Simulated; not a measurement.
Born–Oppenheimer molecular dynamics of ClH5O4Si (11 atoms, charge 0, multiplicity 1). It starts at the highest image of a converged band, a first-order saddle point between two minima.

Level of theory: RKS BLYP-D4/def2-SVP.

```
ensemble                      : NVE (velocity Verlet)
time step                     : 0.5 fs
steps asked                   : 200
starting velocities drawn for : 300 K
seed                          : 8266
```

Frames 1 fs apart, positions in Å, forces in eV/Å.

Velocities at 55.0 fs (Å/ps):

```
Si -0.28 -3.81 2.41
Cl -2.36 0.78 1.14
O 0.97 2.70 -3.19
H -8.78 -1.37 2.74
O 2.03 1.59 0.58
H -5.87 10.11 -9.94
O 0.60 0.08 0.80
H 25.13 3.76 -25.05
O 1.41 0.81 -4.58
H -3.74 0.52 5.44
H 4.48 -16.61 20.97
```

```xyz
11
Properties=species:S:1:pos:R:3:forces:R:3 time_fs=55.0 energy_less_start_eV=0.140 T=180
Si 0.095 0.096 -0.035 -0.16 0.18 -0.42
Cl -1.250 0.314 1.990 0.08 -0.01 -0.39
O 1.559 0.152 -0.940 -0.59 -0.22 0.38
H 1.618 -0.667 -1.465 0.14 -0.04 -0.04
O -0.962 1.024 -0.987 0.50 -0.31 0.85
H -1.709 1.304 -0.417 -0.07 -0.04 -0.12
O -0.106 -1.593 0.034 0.52 0.87 -0.26
H -0.805 -1.764 0.680 -0.44 -0.28 0.39
O 1.164 1.256 1.144 -0.07 0.20 0.24
H 2.124 1.054 1.052 -0.12 0.13 0.09
H 0.821 1.438 2.071 0.20 -0.49 -0.71
11
Properties=species:S:1:pos:R:3:forces:R:3 time_fs=56.0 energy_less_start_eV=0.195 T=134
Si 0.095 0.092 -0.033 -0.13 0.42 -0.51
Cl -1.253 0.315 1.991 0.12 -0.03 -0.40
O 1.560 0.155 -0.943 -0.68 -0.28 0.43
H 1.610 -0.669 -1.462 0.17 -0.04 -0.07
O -0.960 1.026 -0.986 0.44 -0.32 0.90
H -1.715 1.313 -0.427 0.05 -0.10 -0.15
O -0.105 -1.592 0.034 1.71 1.13 -1.35
H -0.783 -1.762 0.658 -1.66 -0.64 1.51
O 1.165 1.257 1.139 -0.47 0.34 0.88
H 2.120 1.055 1.057 0.16 0.05 0.01
H 0.827 1.419 2.087 0.30 -0.54 -1.23
11
Properties=species:S:1:pos:R:3:forces:R:3 time_fs=57.0 energy_less_start_eV=0.214 T=119
Si 0.094 0.088 -0.030 -0.12 0.64 -0.59
Cl -1.255 0.316 1.992 0.16 -0.05 -0.41
O 1.560 0.157 -0.945 -0.75 -0.36 0.44
H 1.603 -0.671 -1.460 0.20 0.00 -0.07
O -0.958 1.027 -0.985 0.41 -0.33 0.90
H -1.721 1.322 -0.439 0.12 -0.14 -0.15
O -0.103 -1.591 0.034 2.03 1.13 -1.64
H -0.777 -1.766 0.650 -2.00 -0.75 1.81
O 1.167 1.258 1.135 -0.65 0.37 1.12
H 2.118 1.057 1.063 0.36 -0.02 -0.07
H 0.835 1.395 2.093 0.25 -0.48 -1.33
11
Properties=species:S:1:pos:R:3:forces:R:3 time_fs=58.0 energy_less_start_eV=0.155 T=168
Si 0.094 0.085 -0.028 -0.13 0.83 -0.66
Cl -1.257 0.316 1.993 0.18 -0.07 -0.41
O 1.560 0.159 -0.948 -0.80 -0.46 0.44
H 1.599 -0.673 -1.459 0.21 0.05 -0.06
O -0.955 1.028 -0.983 0.43 -0.35 0.85
H -1.725 1.330 -0.453 0.13 -0.16 -0.10
O -0.101 -1.589 0.033 1.15 0.74 -0.83
H -0.789 -1.777 0.659 -1.11 -0.48 0.99
O 1.167 1.260 1.132 -0.52 0.30 0.92
H 2.119 1.058 1.068 0.38 -0.04 -0.14
H 0.846 1.367 2.086 0.09 -0.36 -0.99
11
Properties=species:S:1:pos:R:3:forces:R:3 time_fs=59.0 energy_less_start_eV=0.117 T=199
Si 0.093 0.082 -0.027 -0.14 0.99 -0.71
Cl -1.260 0.317 1.993 0.20 -0.09 -0.41
O 1.560 0.161 -0.950 -0.83 -0.55 0.43
H 1.596 -0.674 -1.459 0.22 0.11 -0.04
O -0.952 1.029 -0.980 0.50 -0.38 0.76
H -1.728 1.336 -0.467 0.08 -0.15 -0.02
O -0.097 -1.587 0.032 -0.14 0.19 0.33
H -0.812 -1.793 0.677 0.19 -0.05 -0.18
O 1.168 1.261 1.129 -0.10 0.17 0.33
H 2.123 1.059 1.072 0.20 -0.03 -0.20
H 0.857 1.335 2.069 -0.18 -0.21 -0.27
11
Properties=species:S:1:pos:R:3:forces:R:3 time_fs=60.0 energy_less_start_eV=0.152 T=170
Si 0.093 0.079 -0.025 -0.16 1.14 -0.75
Cl -1.262 0.318 1.994 0.22 -0.11 -0.41
O 1.559 0.163 -0.952 -0.84 -0.61 0.42
H 1.596 -0.675 -1.458 0.22 0.13 -0.04
O -0.949 1.030 -0.978 0.59 -0.41 0.64
H -1.731 1.340 -0.482 0.00 -0.13 0.08
O -0.093 -1.585 0.030 -1.08 -0.30 1.17
H -0.833 -1.809 0.694 1.16 0.32 -1.03
O 1.168 1.263 1.127 0.45 0.04 -0.45
H 2.129 1.060 1.074 -0.06 0.01 -0.24
H 0.867 1.300 2.050 -0.49 -0.10 0.62
11
Properties=species:S:1:pos:R:3:forces:R:3 time_fs=61.0 energy_less_start_eV=0.199 T=131
Si 0.092 0.077 -0.024 -0.14 1.27 -0.78
Cl -1.264 0.319 1.994 0.24 -0.13 -0.41
O 1.557 0.164 -0.954 -0.83 -0.62 0.43
H 1.597 -0.674 -1.459 0.21 0.13 -0.06
O -0.945 1.030 -0.974 0.65 -0.43 0.52
H -1.734 1.344 -0.496 -0.07 -0.11 0.16
O -0.090 -1.583 0.029 -1.51 -0.61 1.54
H -0.843 -1.822 0.701 1.58 0.52 -1.40
O 1.169 1.264 1.124 0.83 -0.01 -0.94
H 2.135 1.061 1.074 -0.28 0.04 -0.27
H 0.872 1.265 2.037 -0.68 -0.06 1.23
11
Properties=species:S:1:pos:R:3:forces:R:3 time_fs=62.0 energy_less_start_eV=0.188 T=140
Si 0.092 0.075 -0.023 -0.09 1.38 -0.80
Cl -1.266 0.319 1.995 0.27 -0.14 -0.41
O 1.555 0.165 -0.956 -0.82 -0.60 0.44
H 1.601 -0.672 -1.460 0.21 0.09 -0.08
O -0.941 1.030 -0.971 0.64 -0.41 0.43
H -1.737 1.346 -0.508 -0.09 -0.11 0.20
O -0.088 -1.581 0.029 -1.45 -0.71 1.47
H -0.839 -1.830 0.694 1.51 0.52 -1.33
O 1.170 1.266 1.121 0.83 -0.02 -0.76
H 2.138 1.062 1.071 -0.36 0.05 -0.29
H 0.871 1.230 2.035 -0.64 -0.05 1.12
11
Properties=species:S:1:pos:R:3:forces:R:3 time_fs=63.0 energy_less_start_eV=0.131 T=188
Si 0.091 0.073 -0.022 0.00 1.47 -0.81
Cl -1.268 0.320 1.995 0.31 -0.14 -0.40
O 1.553 0.166 -0.957 -0.80 -0.57 0.45
H 1.607 -0.669 -1.461 0.19 0.04 -0.11
O -0.937 1.030 -0.967 0.53 -0.36 0.37
H -1.741 1.347 -0.519 -0.04 -0.13 0.20
O -0.087 -1.580 0.031 -0.88 -0.59 0.95
H -0.820 -1.833 0.675 0.91 0.32 -0.79
O 1.171 1.267 1.117 0.45 -0.05 0.02
H 2.138 1.064 1.065 -0.29 0.02 -0.29
H 0.863 1.194 2.044 -0.40 0.01 0.41
11
Properties=species:S:1:pos:R:3:forces:R:3 time_fs=64.0 energy_less_start_eV=0.108 T=208
Si 0.091 0.072 -0.022 0.10 1.51 -0.80
Cl -1.270 0.320 1.995 0.35 -0.15 -0.39
O 1.550 0.166 -0.958 -0.75 -0.54 0.45
H 1.614 -0.666 -1.464 0.17 0.00 -0.12
O -0.932 1.030 -0.963 0.37 -0.28 0.33
H -1.746 1.347 -0.527 0.06 -0.17 0.17
O -0.086 -1.579 0.032 0.22 -0.22 -0.01
H -0.793 -1.833 0.649 -0.21 -0.11 0.19
O 1.173 1.269 1.113 -0.11 -0.13 0.90
H 2.135 1.066 1.056 -0.09 -0.04 -0.28
H 0.852 1.158 2.056 -0.10 0.13 -0.44
11
Properties=species:S:1:pos:R:3:forces:R:3 time_fs=65.0 energy_less_start_eV=0.157 T=166
Si 0.090 0.072 -0.022 0.21 1.50 -0.78
Cl -1.272 0.321 1.996 0.39 -0.15 -0.37
O 1.546 0.166 -0.959 -0.69 -0.52 0.42
H 1.623 -0.662 -1.468 0.14 -0.01 -0.11
O -0.927 1.030 -0.959 0.18 -0.18 0.28
H -1.750 1.346 -0.534 0.16 -0.21 0.14
O -0.085 -1.578 0.034 1.50 0.27 -1.13
H -0.767 -1.835 0.625 -1.52 -0.63 1.33
O 1.175 1.270 1.110 -0.64 -0.24 1.52
H 2.131 1.067 1.045 0.13 -0.10 -0.26
H 0.840 1.123 2.065 0.14 0.27 -1.03
11
Properties=species:S:1:pos:R:3:forces:R:3 time_fs=66.0 energy_less_start_eV=0.196 T=134
Si 0.089 0.072 -0.022 0.30 1.45 -0.73
Cl -1.273 0.321 1.996 0.42 -0.15 -0.36
O 1.542 0.165 -0.959 -0.60 -0.53 0.36
H 1.634 -0.659 -1.472 0.10 0.02 -0.08
O -0.922 1.029 -0.954 0.02 -0.09 0.21
H -1.752 1.342 -0.540 0.21 -0.23 0.12
O -0.084 -1.577 0.035 2.05 0.49 -1.60
H -0.757 -1.842 0.614 -2.08 -0.87 1.81
O 1.176 1.272 1.107 -0.97 -0.33 1.75
H 2.129 1.068 1.031 0.26 -0.14 -0.23
H 0.829 1.091 2.063 0.29 0.38 -1.25
```

Of the whole run (100 fs, mean temperature of the second half 155 K): The conserved energy stayed within 0.28 meV per atom of its start (net change 0.09 meV per atom), so the integration is sound. A run of 0.1 ps of so small a system gives no equilibrium averages. The orbitals stay closed-shell, which can raise the energy where a bond breaks towards radicals; this wasn't checked here.

Time of the run: 3.7 min on 4 threads of Arm Neoverse V2, with other jobs on the host, peak memory 0.17 GiB.
